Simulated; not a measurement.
Results of a calculation; reference values are marked as such.
Ionisation ladder of germanium, from Ge22+ to Ge31+. Each ion is in the ground configuration listed by NIST, and IE = E(next ion) - E(this ion), with E = 0 for the bare nucleus. Level of theory: non-relativistic Kohn-Sham, PBE, spin-polarised, spherical densities, point nucleus; open shells are filled with parallel spins first (a radial shooting solver on a logarithmic mesh with Libxc functionals).

| species | configuration | E (hartree) | IE, Delta-SCF (eV) | -e(HOMO) (eV) | HOMO | <r> HOMO (bohr) | IE, NIST (eV) | kind | error (eV) |
|---|---|---|---|---|---|---|---|---|---|
| Ge22+ | [Ne] | -1782.92729 | 2178.0 | 2117.9 | 2p | 0.181 | 2178.2 | exp. | -0.2 |
| Ge23+ | [He] 2s2 2p5 | -1702.88559 | 2298.7 | 2238.3 | 2p down | 0.179 | 2304 | semi-emp. | -5.3 |
| Ge24+ | [He] 2s2 2p4 | -1618.41008 | 2418.6 | 2358.9 | 2p down | 0.176 | 2439 | semi-emp. | -20.4 |
| Ge25+ | [He] 2s2 2p3 | -1529.52729 | 2584.2 | 2519.6 | 2p up | 0.173 | 2575 | semi-emp. | +9.2 |
| Ge26+ | [He] 2s2 2p2 | -1434.56136 | 2713.4 | 2648.8 | 2p up | 0.171 | 2737 | semi-emp. | -23.7 |
| Ge27+ | [He] 2s2 2p1 | -1334.84547 | 2841.6 | 2777.9 | 2p up | 0.169 | 2882 | semi-emp. | -40.3 |
| Ge28+ | [He] 2s2 | -1230.41852 | 3021.8 | 2973.8 | 2s | 0.197 | 3074 | semi-emp. | -52.2 |
| Ge29+ | [He] 2s1 | -1119.36825 | 3146.0 | 3097.5 | 2s up | 0.195 | 3194.3 | theory | -48.3 |
| Ge30+ | [He] | -1003.75383 | 13386.8 | 13191.5 | 1s | 0.0475 | 13557.4 | theory | -170.6 |
| Ge31+ | 1s1 | -511.79692 | 13926.7 | 13727.9 | 1s up | 0.0469 | 14119.4 | theory | -192.7 |

Reference values: NIST Atomic Spectra Database (exp. = measured, semi-emp. = semi-empirical, theory = theoretical value adopted there). The ionisation energy per charge of the ion left behind rises most, in proportion, at Ge30+ ([He]), from 104.87 to 431.83 eV. Against the entries that are not theoretical the mean signed error is -0.7 % and the largest -1.7 %. Relativity is left out here; it binds the outer s electron of Ge31+ more strongly by about 200 eV or 1.4 % (one-electron estimate). Open shells are spherical and high-spin; term and fine-structure splittings are not resolved.

Run times: 10 timed runs behind this needed 0.02 to 0.07 s of wall time each (median 0.05 s), on one thread (processor not recorded).
